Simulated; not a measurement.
Start from `OC(F)(F)F` and change one atom or group to get `[F][SnH2][O]C(F)(F)F`.

PBE0-D4/def2-TZVP geometries, multiplicity 1. Each molecule was computed in one conformer, which needn't be the lowest.

Elements past krypton have def2 core potentials.

```
                                          property  `OC(F)(F)F`
size of the dipole moment (ωB97M-V/def2-TZVPP) / D         1.97
               HOMO energy (B3LYP/def2-TZVPP) / eV       -10.28
               HOMO–LUMO gap (PBE/def2-TZVPP) / eV         8.37
           HOMO–LUMO gap (ωB97M-V/def2-TZVPP) / eV        15.21
                 HOMO energy (PBE/def2-TZVPP) / eV        -8.57
    size of the dipole moment (PBE/def2-TZVPP) / D         1.91
```

(1) Give the same properties after the change, and the shifts. (Estimate.)

Answers

(1) Computed: 
```csv
property,`[F][SnH2][O]C(F)(F)F`,shift
size of the dipole moment (ωB97M-V/def2-TZVPP) / D,4.06,2.09
HOMO energy (B3LYP/def2-TZVPP) / eV,-9.84,0.44
HOMO–LUMO gap (PBE/def2-TZVPP) / eV,6.11,-2.26
HOMO–LUMO gap (ωB97M-V/def2-TZVPP) / eV,12.99,-2.22
HOMO energy (PBE/def2-TZVPP) / eV,-8.27,0.30
size of the dipole moment (PBE/def2-TZVPP) / D,3.81,1.90
```

With PBE0 the HOMO rises by 0.45 eV and the LUMO falls by 1.88 eV, so the gap narrows by about 2.33 eV. PBE moves the HOMO by 0.30 eV and ωB97M-V by 0.62 eV. Dipoles are sizes alone; their direction can turn.

B3LYP here is the variant with VWN-RPA as its local correlation; programs differ in this.

Positive LUMOs are unbound, so they and the gaps depend on the basis.

Wall times of runs on species here (6 to 9 atoms): B97M-V/def2-TZVPP single point, 3.9 s on 2 threads; PBE0-D4/def2-TZVPP single point (2 runs), 1.6 to 6.5 s each on 2 threads; PBE0-D4/def2-TZVP vibrational analysis, 60 s on 2 threads; PBE0-D4/def2-TZVP relaxation (2 runs), 16 s to 2.4 min each on 2 threads, plus one NVIDIA H100 GPU for one of the runs. The processor was AMD EPYC 7R13 (where recorded). Some hosts and some GPUs were shared, and the program was a development build.
